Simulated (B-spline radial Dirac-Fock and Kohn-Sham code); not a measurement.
X-ray scattering factor of Yb²⁺

System: Yb²⁺, [Xe] 4f14.

The computed values come from an atomic code on a B-spline grid: Dirac-Fock densities. f₀ is the Fourier transform of the spherical electron density, S the Waller-Hartree incoherent function, and s = sin θ/λ. The electron scattering factor follows from the Mott-Bethe formula f_e = 0.023934 Å⁻¹·(Z − f₀)/s².

```
s (Å⁻¹)      f₀       S  f_e (Å)  tabulated f₀
      0  68.000   0.000        –        67.998
   0.07  66.756   1.378   15.844        66.720
   0.09  65.980   2.188   11.879        65.925
   0.11  65.046   3.115    9.798        64.971
   0.14  63.399   4.637    8.060        63.293
   0.17  61.525   6.219    7.019        61.392
   0.21  58.803   8.300    6.077        58.647
   0.26  55.260  10.756    5.219        55.096
   0.32  51.094  13.481    4.419        50.939
   0.39  46.610  16.397    3.681        46.471
   0.48  41.572  19.744    2.953        41.454
   0.59  36.394  23.286    2.311        36.323
   0.73  30.989  27.208    1.752        30.988
    0.9  25.838  31.384    1.305        25.872
    1.1  21.470  35.675    0.960        21.516
   1.36  17.863  40.507    0.675        17.916
   1.67  15.223  45.184    0.470        15.227
   2.06  12.691  49.440    0.323        12.653
   2.53   9.958  52.955    0.225        10.026
   3.11   7.386  56.022    0.155         7.544
   3.83   5.620  58.763    0.105         5.629
   4.72   4.595  61.150    0.070         4.467
   5.81   3.723  63.135    0.047         3.764
```

Tabulated f₀: the analytical fit of Waasmaier and Kirfel, Acta Cryst. A51, 416 (1995). These are calculations too.

f₀ starts at the number of electrons, 68, and has fallen to half at s ≈ 0.65 Å⁻¹. The sum of ⟨r²⟩ over the electrons is 35.40 bohr². For an ion f_e diverges as s goes to zero, because of the net charge.
